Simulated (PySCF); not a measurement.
The group X on ethynyl-X is varied. Isolated molecules, 0 K electronic values unless said otherwise. One relaxed conformer stands for each flexible species; it need not be the lowest. Strings in code marks are SMILES.

The T1 excitation (TDA) from two functionals at the same geometries (B3LYP-D3(BJ)/def2-TZVP), both in PySCF: PBE-D3(BJ)/def2-TZVP and ωB97X-D3(BJ)/def2-TZVP. Excitations are Tamm–Dancoff values on a coarser integration grid. The basis has no diffuse functions, so Rydberg states are missing or too high.

```csv
species,PBE-D3(BJ)/def2-TZVP (eV),ωB97X-D3(BJ)/def2-TZVP (eV)
X = methoxy (`COC#C`),5.61,5.92
X = amino (`C#CN`),5.07,5.46
X = formyl (`O=CC#C`),2.88,3.39
X = mercapto (`C#CS`),4.25,4.69
X = vinyl,3.44,3.65
X = boryl,3.23,3.77
X = borono (`C(#C)B(O)O`),4.85,5.08
X = selanyl (`C#C[SeH]`),4.04,4.48
X = carbamoyl (`C#CC(N)=O`),4.00,4.73
X = siloxy,4.67,5.96
```

Over these rows, drawn at random from the members with no instability flagged (it was tested for open shells, ions and some series alone), PBE minus ωB97X-D3(BJ): mean -0.51 eV, from -1.29 eV to -0.20 eV.
